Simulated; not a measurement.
Results of a calculation; reference values are marked as such.
All-electron atom: the fermium ion Fm14+ in [Hg] 5f5 6p1. Code: a radial shooting solver on a logarithmic mesh with Libxc functionals. Model: Dirac Kohn-Sham, PBE, spin-unpolarised, spherical densities, finite nucleus; open shells fill j = l - 1/2 first; Fermi nuclear charge, rms radius 5.89 fm (estimated from 0.836 A^(1/3) + 0.57 fm).

X-ray form factor f0, the Fourier transform of the density (f0(0) = 86):

| sin(theta)/lambda (1/angstrom) | f0 (electrons) |
|---|---|
| 0.05 | 85.609 |
| 0.1 | 84.461 |
| 0.15 | 82.626 |
| 0.2 | 80.213 |
| 0.25 | 77.354 |
| 0.3 | 74.190 |
| 0.4 | 67.479 |
| 0.5 | 60.953 |
| 0.6 | 55.107 |
| 0.8 | 45.874 |
| 1 | 39.218 |
| 1.25 | 32.959 |
| 1.5 | 27.935 |
| 2 | 20.386 |

Run time: the calculation behind this took 0.2 s on one thread (processor not recorded).
